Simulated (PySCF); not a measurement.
Field gradients from PBE0/pcSseg-1 densities (PySCF, non-relativistic) at PBE0-D3(BJ)/def2-SVP geometries, isolated species, one conformer each; χzz is the principal value of largest magnitude, with Q(14N) = 0.02044 b, Q(17O) = −0.0256 b, Q(33S) = −0.0678 b. Where η is near 1, a small change in the tensor can flip the sign of χzz. A larger basis could move these couplings by a tenth or more.

Problem. Rank these 14N sites by the size of the quadrupole coupling, smallest first.
A. The nitrogen bonded to 2 C and Se of `CN(C)[Se]N(C)C`
B. The pyridine-type nitrogen of `CS(=O)(=O)c1cccnc1`
C. The amide nitrogen of `NC(=O)C[S-]`

Solution. C (3.797 MHz), B (5.505 MHz), A (6.065 MHz).

Problem. Rank these 17O sites by the size of the quadrupole coupling, smallest first.
A. The sulfonyl oxygen of `CS(=O)(=O)c1ccccn1`
B. The oxygen bonded to As and C of `[H][As]([H])OC`
C. The silyl ether oxygen of `C=Nc1ccc(O[SiH3])cc1`

Solution. A (8.848 MHz), C (9.902 MHz), B (11.08 MHz).

Problem. Rank these 33S sites by the size of the quadrupole coupling, smallest first.
A. The sulfonyl sulfur of `CS(=O)(=O)c1cccnc1`
B. The sulfonyl sulfur of `CS(=O)(=O)c1ccncc1`
C. The thiolate sulfur of `NC(=O)C[S-]`
D. The sulfonyl sulfur of `CS(=O)(=O)c1ccccn1`

Solution. D (2.238 MHz), B (2.390 MHz), A (2.538 MHz), C (47.11 MHz).

All sites together:

```tsv
nucleus	site	Vzz (au)	η	χzz (MHz)
14N	the nitrogen bonded to 2 C and Se of CN(C)[Se]N(C)C	-1.263	0.11	-6.065
14N	the amide nitrogen of NC(=O)C[S-]	-0.791	0.51	-3.797
14N	the pyridine-type nitrogen of CS(=O)(=O)c1cccnc1	-1.146	0.36	-5.505
17O	the sulfonyl oxygen of CS(=O)(=O)c1ccccn1	1.471	0.05	-8.848
17O	the oxygen bonded to As and C of [H][As]([H])OC	1.841	0.97	-11.08
17O	the silyl ether oxygen of C=Nc1ccc(O[SiH3])cc1	1.646	0.18	-9.902
33S	the sulfonyl sulfur of CS(=O)(=O)c1ccccn1	0.140	0.41	-2.238
33S	the sulfonyl sulfur of CS(=O)(=O)c1cccnc1	0.159	0.94	-2.538
33S	the sulfonyl sulfur of CS(=O)(=O)c1ccncc1	0.150	0.97	-2.390
33S	the thiolate sulfur of NC(=O)C[S-]	2.957	0.21	-47.11
```

Run times: 7 timed runs behind this (PBE0/pcSseg-1 NMR shielding; inputs of 8 to 19 atoms) needed 5.4 to 68 s of wall time each (median 38 s), on one thread of AMD EPYC 9R45 or Arm Neoverse N1 (where recorded). Some hosts were shared with other jobs, which can slow a run.
